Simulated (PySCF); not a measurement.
Isomers of C6H7P.

All values: CAM-B3LYP/def2-SVPD (PySCF) at GFN2-xTB geometries, gas phase, one conformer each. Core orbitals are frozen in the response; Δα² is half the sum of the squared differences of the principal polarisabilities.

(1) Rank by polarisability anisotropy Δα, lowest first.
A. `[PH2:1][c:2]1[cH:3][cH:4][cH:5][cH:6][cH:7]1` with H–P1–C2–C3 138° and 45°
B. `[CH:1]#[C:2][CH2:3]/[P:4]=[CH:5]/[CH:6]=[CH2:7]` with C2–C3–P4–C5 -46°, P4–C5–C6–C7 -179°
C. `Cc1ccccp1`
D. `[P:1]#[C:2][C:3]1=[CH:4][CH2:5][CH2:6][CH2:7]1` with C3–C4–C5–C6 13°, C4–C5–C6–C7 -20°, C5–C6–C7–C3 20°, C2–C3–C7–C6 168°

(2) Rank by HOMO energy, lowest first.
A. `[PH2:1][c:2]1[cH:3][cH:4][cH:5][cH:6][cH:7]1` with H–P1–C2–C3 138° and 45°
B. `Cc1ccccp1`
C. `[CH:1]#[C:2][CH2:3]/[P:4]=[CH:5]/[CH:6]=[CH2:7]` with C2–C3–P4–C5 -46°, P4–C5–C6–C7 -179°

(3) Rank by HOMO–LUMO gap, lowest first.
A. `[P:1]#[C:2][C:3]1=[CH:4][CH2:5][CH2:6][CH2:7]1` with C3–C4–C5–C6 13°, C4–C5–C6–C7 -20°, C5–C6–C7–C3 20°, C2–C3–C7–C6 168°
B. `[CH:1]#[C:2][CH2:3]/[P:4]=[CH:5]/[CH:6]=[CH2:7]` with C2–C3–P4–C5 -46°, P4–C5–C6–C7 -179°
C. `[PH2:1][c:2]1[cH:3][cH:4][cH:5][cH:6][cH:7]1` with H–P1–C2–C3 138° and 45°
D. `Cc1ccccp1`

Results:

(1) C (7.58 Å³), A (8.13 Å³), B (10.12 Å³), D (11.93 Å³).

(2) B (-8.06 eV), A (-7.91 eV), C (-7.69 eV).

(3) B (6.65 eV), A (6.95 eV), D (7.75 eV), C (8.51 eV).

All values together:

```csv
SMILES,μ (D),HOMO (eV),LUMO (eV),α (Å³),Δα (Å³)
C#CC/P=C/C=C,0.78,-7.69,-1.04,15.45,10.12
P#CC1=CCCC1,1.95,-7.63,-0.67,14.78,11.93
Cc1ccccp1,1.52,-8.06,-0.31,13.74,7.58
Pc1ccccc1,0.97,-7.91,0.60,13.81,8.13
```

Conformers: `[CH:1]#[C:2][CH2:3]/[P:4]=[CH:5]/[CH:6]=[CH2:7]` with C2–C3–P4–C5 -46°, P4–C5–C6–C7 -179°; `[P:1]#[C:2][C:3]1=[CH:4][CH2:5][CH2:6][CH2:7]1` with C3–C4–C5–C6 13°, C4–C5–C6–C7 -20°, C5–C6–C7–C3 20°, C2–C3–C7–C6 168°; `[PH2:1][c:2]1[cH:3][cH:4][cH:5][cH:6][cH:7]1` with H–P1–C2–C3 138° and 45°.

Cost: 4 timed runs behind this (TDDFT CAM-B3LYP/def2-SVPD; inputs of 14 atoms) took 32 s to 1.7 min of wall time each, on one thread of Arm Neoverse N1 or Arm Neoverse V1 (where recorded). Some hosts were shared with other jobs.
